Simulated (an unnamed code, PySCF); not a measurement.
Species: BH, charge 0, multiplicity 1. 
Coordinates optimised at B3LYP-D3(BJ)/def2-TZVP (unnamed code):
```xyz
2

B      0.0000     0.0000    -0.2055
H      0.0000     0.0000     1.0276
```
Charge 0, spin multiplicity 1.

Property: vertical ionisation energy (to the doublet state of charge +1; each state is the SCF solution reached for its spin; for the singlet the Hartree-Fock reference is unstable and T1 is 0.014), in eV. Correlated levels leave the core frozen; radicals and triplets are spin-unrestricted; no spin-orbit term is included. Non-relativistic. Basis-set limits of correlation are two-point, X^-3; Hartree-Fock from the larger set.

CCSD(T)/CBS(aug-cc-pVTZ,aug-cc-pVQZ) (unnamed code) gives 9.79 eV.

**Question.** Another calculation gave 9.55 eV. Which level was it?
A) M06-2X/def2-TZVPD (PySCF)
B) r2SCAN/def2-TZVPD (unnamed code)
C) B3LYP/def2-TZVPD (unnamed code)

**Answer.** A, M06-2X/def2-TZVPD (PySCF). The others give 9.70 (B3LYP), 9.36 (r2SCAN) eV.
